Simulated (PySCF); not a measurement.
**Radial density of Ds(77+) (darmstadtium, charge +77)**

BHandHLYP, [Ar] 3d10 4s2 4p3, high-spin 4S determinant. All numbers are calculated (PySCF 2.14, the spin-free X2C one-electron Hamiltonian (Gaussian nucleus), in an uncontracted even-tempered set (17 s from 15 bohr⁻², ratio 2.5; 14 p from 20 bohr⁻², ratio 2.5; 7 d from 36 bohr⁻², ratio 2.5; 4 f from 91 bohr⁻², ratio 2.7; 4 g from 140 bohr⁻², ratio 2.7)).

```json
{"r (bohr)": "0.0139", "4πr²ρ (e/bohr)": "144.6", "4πr²(ρα − ρβ)": "3.0758"}
{"r (bohr)": "0.0234", "4πr²ρ (e/bohr)": "203.8", "4πr²(ρα − ρβ)": "4.2694"}
{"r (bohr)": "0.0393", "4πr²ρ (e/bohr)": "205.7", "4πr²(ρα − ρβ)": "0.6980"}
{"r (bohr)": "0.0661", "4πr²ρ (e/bohr)": "164.6", "4πr²(ρα − ρβ)": "4.0207"}
{"r (bohr)": "0.111", "4πr²ρ (e/bohr)": "179.1", "4πr²(ρα − ρβ)": "3.3743"}
{"r (bohr)": "0.187", "4πr²ρ (e/bohr)": "55.32", "4πr²(ρα − ρβ)": "11.1434"}
{"r (bohr)": "0.315", "4πr²ρ (e/bohr)": "13.71", "4πr²(ρα − ρβ)": "9.3392"}
{"r (bohr)": "0.529", "4πr²ρ (e/bohr)": "0.08921", "4πr²(ρα − ρβ)": "0.0526"}
```

Densities and radii are taken from the X2C orbitals without a picture-change correction, which distorts them close to the nucleus.

Spin-orbit coupling, which splits the p, d and f shells strongly at this Z, is absent. Spin-orbit coupling is strong in this species (close to jj coupling), so the high-spin LS determinant is a model state, not a physical level.

Time and hardware: the PySCF run behind this needed 2.9 s on one thread of Intel Xeon 6975P-C. The host was shared with other jobs. Work shared with other runs, such as the integrals, isn't counted.
